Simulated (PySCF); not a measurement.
Species: GeH₁₁N₃OSi₃.
Z-matrix (Å and degrees, PBE0-D3(BJ)/def2-SVP geometry), rows numbered from 1:
```
Ge
O   1  1.7774
Si  2  1.6550  1  136.24
N   3  1.7345  2  107.92  1  -127.59
Si  4  1.7330  3  125.91  2  -153.71
N   5  1.7397  4  105.27  3     6.64
Si  6  1.7403  5  129.19  4    35.75
N   7  1.7338  6  105.55  5   -37.99
H   1  1.5397  2  108.43  3   -81.81
H   1  1.5352  2  105.87  3   159.00
H   1  1.5398  2  109.24  3    38.99
H   3  1.4936  2  107.76  1    -6.72
H   4  1.0162  3  114.76  2    15.47
H   5  1.4983  4  115.16  3  -109.89
H   5  1.4987  4  108.61  3   130.43
H   6  1.0152  5  115.41  4  -140.48
H   7  1.4989  6  114.73  5    81.93
H   7  1.4980  6  106.24  5  -160.30
H   8  1.0163  3  114.71  2   -16.55
```

Computed at PBE0/pcSseg-1 (PySCF, non-relativistic), with Q(73Ge) = −0.196 b, Q(17O) = −0.0256 b, Q(14N) = 0.02044 b: Ge1, 73Ge (I = 9/2): χzz = -74.86 MHz, η = 0.032; O2, 17O (I = 5/2): χzz = -7.336 MHz, η = 0.255; N4, 14N (I = 1): χzz = -3.713 MHz, η = 0.444; N6, 14N (I = 1): χzz = -3.602 MHz, η = 0.424.

Task: Where would the pure quadrupole (NQR) lines of 73Ge at Ge1 fall for the rigid, isolated species?

Result: From the eigenvalues of H = χ/[4I(2I − 1)] × [3Iz² − I(I + 1) + η(Ix² − Iy²)], steps between neighbouring levels, labelled as for η = 0: ±1/2↔±3/2 3.148 MHz, ±3/2↔±5/2 6.230 MHz, ±5/2↔±7/2 9.356 MHz, ±7/2↔±9/2 12.48 MHz (germanium bonded to O and 3 H).

Task: Find the zero-field quadrupole resonance frequencies of 17O at O2.

Result: From the eigenvalues of H = χ/[4I(2I − 1)] × [3Iz² − I(I + 1) + η(Ix² − Iy²)], steps between neighbouring levels, labelled as for η = 0: ±1/2↔±3/2 1.176 MHz, ±3/2↔±5/2 2.173 MHz (oxygen bonded to Ge and Si).

Task: Where would the pure quadrupole (NQR) lines of 14N at N4 fall for the rigid, isolated species?

Result: From ν± = (3/4)|χ|(1 ± η/3) and ν0 = |χ|η/2: ν+ 3.197 MHz, ν− 2.373 MHz, ν0 0.824 MHz (nitrogen bridging silicon atoms).

Task: Where would the pure quadrupole (NQR) lines of 14N at N6 fall for the rigid, isolated species?

Result: From ν± = (3/4)|χ|(1 ± η/3) and ν0 = |χ|η/2: ν+ 3.083 MHz, ν− 2.320 MHz, ν0 0.764 MHz (nitrogen bridging silicon atoms).

In a crystal, neighbours and librations shift these lines. The calculation is non-relativistic, for germanium too. The small basis limits the accuracy of the gradients.

One conformer stands for the species.

Time and hardware: the PBE0/pcSseg-1 NMR shielding run behind this (19 atoms in its input) took 1.7 min of wall time on one thread of Arm Neoverse N1, with a peak memory of 1.1 GiB. The host was shared with other jobs.
